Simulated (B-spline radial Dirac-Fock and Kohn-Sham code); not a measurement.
# L-shell conversion coefficients of Es against transition energy

Calculated with a B-spline atomic structure program, using a Dirac-Hartree-Slater potential of the neutral atom with a Latter tail (no hole, which puts coefficients of high multipoles low close above an edge), finite nucleus with surface currents. Subshells within 1 keV of threshold and pair formation are left out.

| energy (keV) | E2 | E4 | E5 | M2 | M3 | M5 |
| --- | --- | --- | --- | --- | --- | --- |
| 34.2 | 3030 | 2.69e+06 | 2.66e+07 | 12900 | 1.26e+06 | 1.10e+09 |
| 34.5 | 2900 | 2.57e+06 | 2.58e+07 | 12400 | 1.19e+06 | 1.03e+09 |
| 45.5 | 754 | 567000 | 6.80e+06 | 3440 | 203000 | 1.30e+08 |
| 50 | 478 | 329000 | 4.01e+06 | 2230 | 112000 | 6.32e+07 |
| 61.4 | 178 | 98200 | 1.18e+06 | 882 | 31600 | 1.31e+07 |
| 67.6 | 113 | 55200 | 649000 | 574 | 17600 | 6.28e+06 |
| 97.7 | 19.9 | 5970 | 60700 | 116 | 2020 | 383000 |
| 100 | 17.9 | 5190 | 52100 | 105 | 1760 | 322000 |
| 107 | 13.1 | 3450 | 33500 | 78.5 | 1200 | 194000 |
| 162 | 2.01 | 290 | 2220 | 14.3 | 126 | 9480 |
| 179 | 1.30 | 161 | 1160 | 9.66 | 75.3 | 4700 |
| 200 | 0.809 | 84.8 | 570 | 6.28 | 43.0 | 2180 |
| 204 | 0.744 | 75.7 | 503 | 5.82 | 39.0 | 1910 |
| 311 | 0.135 | 7.24 | 36.8 | 1.22 | 5.33 | 121 |
| 340 | 0.0961 | 4.51 | 21.7 | 0.892 | 3.59 | 69.6 |
| 464 | 0.0319 | 0.932 | 3.70 | 0.310 | 0.972 | 11.3 |
| 476 | 0.0293 | 0.824 | 3.21 | 0.285 | 0.878 | 9.81 |
| 500 | 0.0249 | 0.651 | 2.46 | 0.242 | 0.722 | 7.49 |
| 523 | 0.0216 | 0.526 | 1.94 | 0.210 | 0.605 | 5.87 |
| 924 | 0.00430 | 0.0470 | 0.124 | 0.0367 | 0.0778 | 0.364 |
| 1000 | 0.00354 | 0.0350 | 0.0888 | 0.0292 | 0.0599 | 0.258 |
| 2000 | 0.000768 | 0.00389 | 0.00722 | 0.00440 | 0.00749 | 0.0190 |

Q: How fast do they fall between 924 and 2000 keV?

A: As powers of the energy: E2 E^-2.23, E4 E^-3.23, E5 E^-3.69, M2 E^-2.75, M3 E^-3.03, M5 E^-3.82. Within one type (E or M) the higher multipoles fall faster.
